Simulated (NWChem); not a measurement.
System: Al2H6O4; SMILES of its parts [OH][AlH][OH].[OH][AlH][OH]

All runs: NWChem. Geometry: optimised at PBE-D3(BJ)/def2-SVP. One conformer.

Diagonal of the polarisability tensor at B3LYP/aug-cc-pVDZ, 589 nm: 81.75, 59.65, 70.69 bohr³.

Task: Find the mean polarisability volume, the molar refraction, and the refractive index that an ideal gas of it would have at 273.15 K and 1 atm.

Result: 
1. Mean: one third of the trace = 70.70 bohr³ × 0.14818 Å³/bohr³ = 10.48 Å³.
2. Molar refraction (Lorentz-Lorenz): (4π/3) N_A α = 26.4 cm³/mol.
3. Number density p/kT = 2.687 × 10⁻⁵ Å⁻³; n − 1 = 2π N α = 17.69 × 10⁻⁴.
